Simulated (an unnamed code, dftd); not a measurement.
Species: AlPH$_{6}$, charge 0, singlet. AlPH6 (SMILES P.[AlH3]).
B3LYP-D3(BJ)/def2-TZVP minimum from the unnamed code:
```xyz
8

Al     0.4956     1.0873     0.7119
H      1.7030     0.3212     1.4092
H      0.8043     2.0110    -0.5461
H     -0.8191     1.3712     1.5615
P     -0.4113    -0.9022    -0.5907
H      0.4237    -1.5415    -1.5270
H     -1.5435    -0.7225    -1.4082
H     -0.8425    -2.0406     0.1169
```
Charge 0, spin multiplicity 1.

Wanted: atomisation energy (electronic, to ground-state atoms), in kcal/mol. Open shells are spin-unrestricted; no spin-orbit coupling. Cores are frozen in correlated methods. Rows without X2C or -DK are non-relativistic. CBS(X,Y): correlation extrapolated as X^-3, Hartree-Fock from the larger set. A bracket is a step between two methods taken in the basis named. The functionals are non-relativistic, so their misses hold any scalar relativity. 'core' is core correlation in cc-pwCVTZ (1s frozen past Ne), 'X2C' scalar relativity in cc-pVTZ-DK, both at CCSD(T). Where a partner has so few electrons that a lower coupled-cluster level is exact, that level stands in.

Compared with CCSD(T)/CBS(cc-pV(T+d)Z,cc-pV(Q+d)Z) + [CCSDT(Q) - CCSD(T)]/cc-pV(T+d)Z + core + X2C (unnamed code): 471.1 kcal/mol.

Task: Rank these levels by how close they come to it, closest first: PBE-D3(BJ)/def2-TZVPD (unnamed code + dftd3); PBE0/def2-TZVPD (unnamed code); CAM-B3LYP/def2-TZVPD (unnamed code); PBE/def2-TZVPD (unnamed code); MP2/CBS(cc-pV(T+d)Z,cc-pV(Q+d)Z) (unnamed code).

Result: CAM-B3LYP/def2-TZVPD (472.6 kcal/mol, difference 1.5), PBE-D3(BJ)/def2-TZVPD (461.8 kcal/mol, difference -9.3), MP2/CBS(cc-pV(T+d)Z,cc-pV(Q+d)Z) (459.5 kcal/mol, difference -11.6), PBE0/def2-TZVPD (459.0 kcal/mol, difference -12.1), PBE/def2-TZVPD (458.8 kcal/mol, difference -12.3)
